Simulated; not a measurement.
Calculated with an electronic-structure code (gas phase, PBE0-D4/def2-TZVP geometries, no zero-point term in ΔE). CCSD(T)/CBS adds triple-zeta CCSD(T) − MP2 to the extrapolated MP2 energy (def2 sets, frozen cores). This one scheme is used for every species. Functionals use def2-TZVPP. B3LYP here is the variant with VWN-RPA as its local correlation; programs differ in this. def2 core potentials past Kr. For In outer-core shells are correlated without core-valence functions, which leaves a few kJ/mol of doubt a bond. Each species was taken in one conformer, which may not be the lowest.

Reaction (cleavage of the B–In bond): `[BH2][InH][F]` + `OCCO` → `BOCCO` + `[F][InH2]`

`[BH2][InH][F]`:

```xyz
6

B    -0.924    0.850    0.022
In    0.863   -0.488   -0.157
F     0.452   -2.180    0.772
H    -1.044    1.595    0.947
H    -1.796    0.823   -0.793
H     2.448   -0.600   -0.791
```

`OCCO`:

Z-matrix (Å, degrees):
```
C
C 1 1.511
O 1 1.405 2 111.3
H 1 1.094 2 110.1 3 119.3
H 1 1.103 2 109.4 3 -123.0
O 2 1.418 1 110.8 3 56.7
H 2 1.092 1 109.7 3 -59.7
H 2 1.098 1 110.6 3 -179.0
H 3 0.964 1 106.3 2 -41.9
H 6 0.961 2 108.4 1 72.1
```

`BOCCO`:

Cartesian coordinates in Å:
```
B 2.026 0.592 -0.561
O 1.287 -0.093 0.324
C -0.063 0.235 0.594
C -0.973 -0.838 0.025
O -2.318 -0.608 0.368
H 1.555 1.539 -1.135
H 3.147 0.216 -0.738
H -0.191 0.286 1.678
H -0.308 1.214 0.165
H -0.700 -1.806 0.449
H -0.831 -0.901 -1.062
H -2.632 0.164 -0.108
```

`[F][InH2]`:

Cartesian coordinates in Å:
```
F 0.390 -1.717 0.155
In -0.043 0.188 -0.017
H 1.289 1.045 -0.642
H -1.636 0.483 0.504
```

```json
{"level": "PBE-D4", "ΔE (kJ/mol)": "-146.7", "difference from CCSD(T)/CBS": "-0.2"}
{"level": "r2SCAN-D4", "ΔE (kJ/mol)": "-151.5", "difference from CCSD(T)/CBS": "-5.0"}
{"level": "r2SCAN", "ΔE (kJ/mol)": "-151.1", "difference from CCSD(T)/CBS": "-4.6"}
{"level": "PBE0", "ΔE (kJ/mol)": "-145.7", "difference from CCSD(T)/CBS": "0.8"}
{"level": "B3LYP", "ΔE (kJ/mol)": "-153.2", "difference from CCSD(T)/CBS": "-6.7"}
{"level": "MP2/def2-TZVPP", "ΔE (kJ/mol)": "-149.0", "difference from CCSD(T)/CBS": "-2.5"}
{"level": "HF/def2-QZVPP", "ΔE (kJ/mol)": "-158.2", "difference from CCSD(T)/CBS": "-11.7"}
{"level": "SCS-MP2/def2-QZVPP", "ΔE (kJ/mol)": "-149.6", "difference from CCSD(T)/CBS": "-3.1"}
{"level": "HF/CBS(def2)", "ΔE (kJ/mol)": "-158.3", "difference from CCSD(T)/CBS": "-11.8"}
{"level": "MP2/CBS(def2)", "ΔE (kJ/mol)": "-146.6", "difference from CCSD(T)/CBS": "-0.1"}
{"level": "CCSD(T)/CBS", "ΔE (kJ/mol)": "-146.5", "difference from CCSD(T)/CBS": "0"}
```

Largest T1 diagnostic among the species: 0.016.

In def2-TZVPP, CCSD(T) changes the Hartree–Fock value by +8.0 kJ/mol (the triples alone add −1.3 kJ/mol) and MP2 changes it by +7.9 kJ/mol.

CCSD(T)/CBS has its own doubt, a few kJ/mol and more with outer-core shells, so smaller differences from it don't rank the levels.

Wall-clock times of runs on species here (4 to 12 atoms): PBE-D4/def2-TZVPP single point (4 runs), 0.9 to 3 s each on 2 to 4 threads; PBE0-D4/def2-TZVPP single point (4 runs), 0.9 to 2.9 s each on 2 to 4 threads; CCSD(T)/def2-TZVPP single point (4 runs), 5.5 s to 2.9 min each on 2 to 4 threads, plus one NVIDIA H100 GPU for one of the runs; PBE0-D4/def2-TZVP relaxation (4 runs), 6 to 48 s each on 2 to 4 threads; CCSD(T)/def2-QZVPP single point (2 runs), 20 to 46 s each on 2 threads, plus one NVIDIA H100 GPU for one of the runs; PBE0-D4/def2-TZVP vibrational analysis (2 runs), 18 to 81 s each on 2 threads. They ran on various AMD EPYC, Arm Neoverse and Intel Xeon processors (where recorded). Some hosts and some GPUs were shared, and the program was a development build.
